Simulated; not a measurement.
Input (PBE/def2-TZVP):

Input:
```yaml
crystal:
  periodic: [false, false, false]
  atoms:
    - {symbol: Ta, position_ang: [0.08181399, -0.11521912, 0.10963422]}
    - {symbol: O, position_ang: [1.06644190, 0.21311962, -1.26050969]}
    - {symbol: F, position_ang: [-1.61155074, 0.74511541, 0.23119774]}
basis:
  gaussian:
    orbitals: def2-TZVP
hamiltonian:
  xc: {name: PBE}
magnetization: {spin_polarized: true, initial_magnetization: 2}
relax: {f_tol: 0.003, max_steps: 100}
```

Output:

```
Functional definition: PBE
integrals: 0.03 GiB planned
644 factors; their error is unknown
mean field: 0.29 GiB planned
mean field evaluation 1: about -6302.6184 eV, gradient 6.1e1 eV
mean field evaluation 2: about -6051.5723 eV, gradient 2.0e2 eV
mean field evaluation 4: about -6313.4332 eV, gradient 2.1e1 eV
mean field evaluation 8: about -6315.2558 eV, gradient 4.5e-1 eV
mean field evaluation 16: about -6315.2482 eV, gradient 8.9e-4 eV
mean field evaluation 32: about -6314.9868 eV, gradient 7.3e-2 eV
mean field -6315.24815174 eV, -232.0810889474 hartree, gradient 3.2e-6 eV, S^2 2.008655; 4 other end points of the search recorded, 0 dependent functions left out
the calculation of the forces begins
reference -6315.24820284 eV, -232.0810908254 hartree; 16, 14 occupied and 86, 88 virtual orbitals, 644 factors
relax step   1: F+E_penalty+E_count = -6315.24815174 eV  Δ(F+E_penalty+E_count) = +0.000e0 eV  max|allowed force component| = 3.739e-1 eV/Å  Δτ_max = 0.0000 Å  (107 SCF iters, accepted)
these checks for a lower state are left out or cut short: starts, cluster_reference, orbital_swaps, neighbouring_geometries, increment
integrals: 0.03 GiB planned
644 factors; their error is unknown
mean field: 0.29 GiB planned
mean field -6315.25259965 eV, -232.0812524051 hartree, gradient 7.8e-6 eV, S^2 2.008890; 0 other end points of the search recorded, 0 dependent functions left out
the calculation of the forces begins
reference -6315.25265059 eV, -232.0812542773 hartree; 16, 14 occupied and 86, 88 virtual orbitals, 644 factors
relax step   2: F+E_penalty+E_count = -6315.25259965 eV  Δ(F+E_penalty+E_count) = -4.448e-3 eV  max|allowed force component| = 6.553e-2 eV/Å  Δτ_max = 0.0201 Å  (40 SCF iters, accepted)
these checks for a lower state are left out or cut short: starts, cluster_reference, orbital_swaps, neighbouring_geometries, increment
integrals: 0.03 GiB planned
644 factors; their error is unknown
mean field: 0.29 GiB planned
mean field evaluation 64: about -6315.2528 eV, gradient 7.0e-2 eV
mean field -6315.25285163 eV, -232.0812616653 hartree, gradient 2.8e-6 eV, S^2 2.008874; 0 other end points of the search recorded, 0 dependent functions left out
the calculation of the forces begins
reference -6315.25290258 eV, -232.0812635376 hartree; 16, 14 occupied and 86, 88 virtual orbitals, 644 factors
relax step   3: F+E_penalty+E_count = -6315.25285163 eV  Δ(F+E_penalty+E_count) = -2.520e-4 eV  max|allowed force component| = 2.117e-2 eV/Å  Δτ_max = 0.0057 Å  (39 SCF iters, accepted)
these checks for a lower state are left out or cut short: starts, cluster_reference, orbital_swaps, neighbouring_geometries, increment
integrals: 0.03 GiB planned
644 factors; their error is unknown
mean field: 0.29 GiB planned
mean field -6315.25286949 eV, -232.0812623216 hartree, gradient 3.8e-6 eV, S^2 2.008855; 0 other end points of the search recorded, 0 dependent functions left out
the calculation of the forces begins
reference -6315.25292045 eV, -232.0812641944 hartree; 16, 14 occupied and 86, 88 virtual orbitals, 644 factors
relax step   4: F+E_penalty+E_count = -6315.25286949 eV  Δ(F+E_penalty+E_count) = -1.786e-5 eV  max|allowed force component| = 2.055e-3 eV/Å  Δτ_max = 0.0012 Å  (41 SCF iters, accepted)
integrals: 0.03 GiB planned
644 factors; their error is unknown
mean field: 0.29 GiB planned
mean field evaluation 96: about -6315.2464 eV, gradient 1.9e0 eV
mean field evaluation 128: about -6315.0930 eV, gradient 2.0e0 eV
mean field -6315.25286949 eV, -232.0812623216 hartree, gradient 1.2e-5 eV, S^2 2.008855; 5 other end points of the search recorded, 0 dependent functions left out
the calculation of the forces begins
reference -6315.25292045 eV, -232.0812641944 hartree; 16, 14 occupied and 86, 88 virtual orbitals, 644 factors
Total energy: -6315.25292045 eV, -232.0812641944 hartree
Atom 0 at     0.087484    -0.130061     0.127986 Å, force     0.002055    -0.000214    -0.001450 eV/Å
Atom 1 at     1.045232     0.225089    -1.260859 Å, force    -0.001109    -0.000327     0.001477 eV/Å
Atom 2 at    -1.596010     0.747988     0.213195 Å, force    -0.000946     0.000541    -0.000027 eV/Å
Dipole moment:     0.007867    -0.365968     0.567106 e Å
```

This is an excited triplet: at this geometry the singlet lies 0.24 eV lower at RI-MP2/CBS(def2-TZVPPD,def2-QZVPPD)+[CCSD(T)-MP2]/def2-TZVPPD.
